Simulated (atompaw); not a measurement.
Pseudopotential generation for oxygen (O): PAW (atompaw), PBEsol, scalar-relativistic.

O, PAW, made with atompaw 4.2.0.5 (PBEsol, scalar-relativistic). Core [He], reference 2s2 2p4. Waves: 2s (bound): rc 0.90 bohr; 2s channel at 0.75 Ry: rc 2.20 bohr; 2p (bound): rc 2.20 bohr; 2p channel at 1 Ry: rc 2.20 bohr. Local part: vpsmatchnc scheme with l = 2 at 0 Ry, radius 1.90 bohr. Core correction: smooth core density matched at 1.20 bohr. Augmentation charge: sinc compensation charge, radius 2.15 bohr; PAW radius 2.20 bohr; waves and projectors: custom rrkj gramschmidtortho.

All-electron outer shells of the reference configuration (PBEsol, scalar-relativistic, ld1.x):

```json
{"shell": "1s", "level (eV)": "-512.77", "outermost node (bohr)": "–", "outermost maximum (bohr)": "0.13"}
{"shell": "2s", "level (eV)": "-23.81", "outermost node (bohr)": "0.28", "outermost maximum (bohr)": "0.87"}
{"shell": "2p", "level (eV)": "-8.97", "outermost node (bohr)": "–", "outermost maximum (bohr)": "0.82"}
```

Is a potential produced?

No. atompaw 4.2.0.5 stopped with "atompaw: The overlap operator has at least one negative eigenvalue!": the overlap operator built from these waves and projectors is not positive definite.

Timing: the atompaw run behind this lasted 1.3 s of wall time on one thread (processor not recorded).
